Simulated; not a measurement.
The numbers below are computed, except where a source is named.
Tc2+, 41 electrons, occupied as [Kr] 4d5 (the NIST ground configuration).

Level of theory: scalar-relativistic Kohn-Sham, PBEsol, spin-polarised, spherical densities, finite nucleus; open shells are filled with parallel spins first (spin-orbit coupling, left out, can overturn this in heavy ions); Fermi nuclear charge, rms radius 4.4112 fm (a radial shooting solver on a logarithmic mesh with Libxc functionals).

Energy parts (eV):
total: -116535.521
kinetic: 120319.855
electron-nucleus: -280265.807
Hartree: 46832.369
exchange-correlation: -3421.938

Orbitals (lengths in bohr, moments of r in powers of bohr; r(max) is where P^2 peaks):
| orbital | occ. | eigenvalue (eV) | r(max) | <r> |
|---|---|---|---|---|
| 1s down | 1 | -20871.10 | 0.02229 | 0.03430 |
| 1s up | 1 | -20871.09 | 0.02229 | 0.03430 |
| 2s up | 1 | -2991.672 | 0.1262 | 0.1497 |
| 2s down | 1 | -2991.026 | 0.1262 | 0.1497 |
| 2p up | 3 | -2679.730 | 0.1009 | 0.1304 |
| 2p down | 3 | -2679.243 | 0.1008 | 0.1304 |
| 3s up | 1 | -533.9767 | 0.3725 | 0.4157 |
| 3s down | 1 | -533.6062 | 0.3726 | 0.4157 |
| 3p up | 3 | -431.6302 | 0.3658 | 0.4167 |
| 3p down | 3 | -431.2144 | 0.3659 | 0.4165 |
| 3d up | 5 | -265.9026 | 0.3112 | 0.3993 |
| 3d down | 5 | -265.2821 | 0.3114 | 0.3990 |
| 4s up | 1 | -90.6437 | 0.9510 | 1.061 |
| 4s down | 1 | -87.3928 | 0.9461 | 1.054 |
| 4p up | 3 | -62.7597 | 1.026 | 1.174 |
| 4p down | 3 | -59.2305 | 1.019 | 1.166 |
| 4d up | 5 | -23.8002 | 1.270 | 1.604 |
| 4d down | 0 | -20.0328 | 1.257 | 1.629 |

The highest occupied level is 4d up at -23.800 eV. For comparison, the ionisation energy in NIST's Atomic Spectra Database is 29.550 eV (semi-empirical). In exact Kohn-Sham theory the highest level is minus the ionisation energy, but local and semilocal functionals leave it too shallow, through self-interaction and a potential that decays too fast; potentials with the right tail come closer. The spin density at the nucleus is -4.079 e/bohr^3 (1s -0.056, 2s -1.127, 3s 0.428, 4s -3.324).

The calculation behind this took 0.13 s (wall time) on one thread (processor not recorded).
